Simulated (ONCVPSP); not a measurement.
PBEsol ONCV dataset for uranium (U), fully relativistic all-electron reference.

U, optimised norm-conserving Vanderbilt (ONCV), made with ONCVPSP 4.0.1 (PBEsol, fully relativistic). Core [Xe] 4f14 5d10, reference 5f3 6s2 6p6 6d1 7s2. Waves: 6s+7s: rc 2.45 bohr, ncon 4, nbas 8, qcut 6.4 1/bohr, 3 projectors, debl 1.6 Ha; 6p: rc 1.75 bohr, ncon 3, nbas 6, qcut 5.1 1/bohr, 2 projectors, debl 1 Ha; 6d: rc 3.85 bohr, ncon 4, nbas 9, qcut 3.8 1/bohr, 2 projectors, debl 1.5 Ha; 5f: rc 1.70 bohr, ncon 5, nbas 10, qcut 11.3 1/bohr, local. Local part: the f channel. Core correction: Teter function, fcfact 1.75, rcfact 1.05.

Open shells are filled in proportion to 2j + 1.

All-electron outer shells of the reference configuration (PBEsol, scalar-relativistic, ld1.x):

```csv
shell,level (eV),outermost node (bohr),outermost maximum (bohr)
5d,-98.94,0.43,0.80
6s,-47.92,0.78,1.35
6p,-23.26,0.89,1.61
7s,-4.27,1.75,3.46
5f,-3.36,0.44,1.07
6d,-2.35,1.07,2.41
7p,-1.13,2.22,4.91
```

(1) Is a potential produced?

Results:

(1) No. ONCVPSP 4.0.1 stopped with "oncvpsp_r: lschvkbb convergence ERROR, n= 4 l= 3": the bound-state solver with the separable projectors failed.

The ONCVPSP run behind this lasted 5.1 s of wall time on one thread (processor not recorded).
